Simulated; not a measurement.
Neutral thulium, 69 electrons, occupied as [Kr] 4d10 4f14 5s2 5p5 6s2 (not the ground configuration).

Calculated with a radial shooting solver on a logarithmic mesh with Libxc functionals: Dirac Kohn-Sham, PBE, spin-unpolarised, spherical densities, finite nucleus; open shells fill j = l - 1/2 first; Fermi nuclear charge, rms radius 5.2256 fm.

Energy parts (hartree):
part                       energy
total                 -13579.8384
kinetic                15033.0070
electron-nucleus      -33663.8805
Hartree                 5338.0459
exchange-correlation    -287.0108

Orbitals (lengths in bohr, moments of r in powers of bohr; <r^-3> diverges for s and p1/2; r(90%) holds 90 % of the orbital's charge):
orbital	occ.	eigenvalue (hartree)	r(90%)	<r^-3>	<r>
1s1/2	2	-2175.613	0.0363	-	0.02001
2s1/2	2	-366.7842	0.131	-	0.08430
2p1/2	2	-349.6457	0.116	-	0.07007
2p3/2	4	-313.6225	0.126	12820	0.07746
3s1/2	2	-82.33427	0.324	-	0.2205
3p1/2	2	-74.78223	0.316	-	0.2102
3p3/2	4	-67.17449	0.335	2814	0.2241
3d3/2	4	-54.27680	0.307	480.5	0.1973
3d5/2	6	-52.61379	0.313	418.2	0.2016
4s1/2	2	-16.13365	0.716	-	0.4982
4p1/2	2	-13.09601	0.738	-	0.5067
4p3/2	4	-11.38392	0.785	633.2	0.5388
4d3/2	4	-6.38566	0.853	92.58	0.5665
4d5/2	6	-6.07501	0.870	79.05	0.5780
4f5/2	6	-0.06829	1.50	11.25	0.8414
4f7/2	8	-0.02648	1.58	10.59	0.8821
5s1/2	2	-1.94321	1.79	-	1.238
5p1/2	2	-1.13206	2.07	-	1.403
5p3/2	3	-0.92660	2.26	73.99	1.520
5d3/2	0	-0.03917	6.09	2.256	3.494
5d5/2	0	-0.03219	6.54	1.733	3.735
6s1/2	2	-0.14666	5.86	-	3.938
6p1/2	0	-0.04936	8.39	-	5.482
6p3/2	0	-0.04008	9.09	3.375	5.948

The highest occupied level is 4f7/2 at -0.720 eV. The configuration is held as typed, so some empty levels lie below it. The density falls to 0.001 e/bohr^3 at r = 5.10 bohr. The electron density at the nucleus is 9.497e+05 e/bohr^3.

Timing: the calculation behind this took 0.29 s of wall time on one thread (processor not recorded).
